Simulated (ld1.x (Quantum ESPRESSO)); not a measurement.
**Logarithmic derivatives: Ba, ultrasoft**

ld1.x (Quantum ESPRESSO) 7.5 input, shortened:

```
&input
   title='Ba', zed=56., rel=1, dft='PBE', iswitch=3,
   config='[Xe] 5d0 6s2 6p0'
 /
 &inputp
   pseudotype=3, tm=.true., lloc=-1, rcloc=1.75,
   nlcc=.true., new_core_ps=.true.
 /
6
5S  1  0   2.00   0.00  2.10  2.20  0.0
6S  2  0   2.00   0.00  2.10  2.20  0.0
5P  2  1   6.00   0.00  2.50  2.80  0.0
6P  3  1   0.00   0.00  2.50  2.80  0.0
5D  3  2   0.00   0.00  3.35  4.05  0.0
5D  3  2   0.00   0.65  3.35  4.05  0.0
 &test
   configts(1)='5s2 5p6 5d0 6s2 6p0'
 /
```

The phase is arctan(r·u′/u) with u = r·R(r), unwrapped; energies in Ry, scanned from -4 to 5 Ry. A pole is an energy at which the radial function vanishes at the test radius. The pseudo phase is shifted by a multiple of π to meet the all-electron one at the reference energy, and phase errors are pseudo minus all-electron; the curves can meet again beyond the range given. Levels narrower than the energy grid can be missing from the lists of poles. n/a: not evaluated, since a narrow level or a reset projector energy made the automatic matching unsafe.

```tsv
channel	radius (bohr)	reference energy (Ry)	poles, all-electron	poles, pseudo	unbroken range about the reference energy with phases within 0.05 rad	phase error 1 Ry above the reference energy (rad)
s	4.40	-0.24	0.56, 3.85	-2.21, 0.80, 3.72	n/a	n/a
p	4.40	-0.09	-1.36, 1.17, 4.64	-1.43, -1.04, 1.62	not even at the reference energy	+0.096
d	4.40	-0.15	0.08, 2.35	-0.09, 0.03	not even at the reference energy	-2.624
```

A Bessel basis up to 400 Ry misses an occupied level by 0.74 Ry, so cutoffs and ghosts were not judged. Its overlap operator is not positive definite in a basis up to 400 Ry (lowest eigenvalue p -0.10, d -2.28), so the file is unfit for use: the generalised eigenproblem breaks down once the basis is large enough, and its test numbers describe a broken file. The potential misses its own reference levels by up to 1.0 eV.

Phases in the p channel:

```csv
E (Ry),all-electron,pseudo
-4.00,1.452,4.593
-3.76,1.447,4.588
-3.52,1.443,4.584
-3.28,1.438,4.578
-3.04,1.431,4.572
-2.80,1.425,4.565
-2.56,1.416,4.557
-2.32,1.407,4.546
-2.08,1.394,4.533
-1.84,1.376,4.513
-1.60,1.342,4.464
-1.36,-1.560,1.420
-1.12,-1.779,1.273
-0.88,-1.828,-1.796
-0.64,-1.889,-1.861
-0.40,-1.993,-1.948
-0.16,-2.234,-2.114
0.08,-3.050,-2.565
0.32,-4.138,-3.672
0.56,-4.476,-4.289
0.80,-4.609,-4.498
1.04,-4.683,-4.597
1.28,-4.736,-4.657
1.52,-4.782,-4.698
1.76,-4.831,-4.731
2.00,-4.894,-4.760
2.24,-5.000,-4.789
2.48,-5.259,-4.819
2.72,-6.290,-4.856
2.96,-7.333,-4.905
3.20,-7.591,-4.980
3.44,-7.693,-5.120
3.68,-7.749,-5.471
3.92,-7.786,-6.476
4.16,-7.813,-7.262
4.40,-7.835,-7.518
4.64,-7.854,-7.629
4.88,-7.872,-7.691
```

Timing: the run behind this took 1.4 s (wall time) on one thread (processor not recorded).
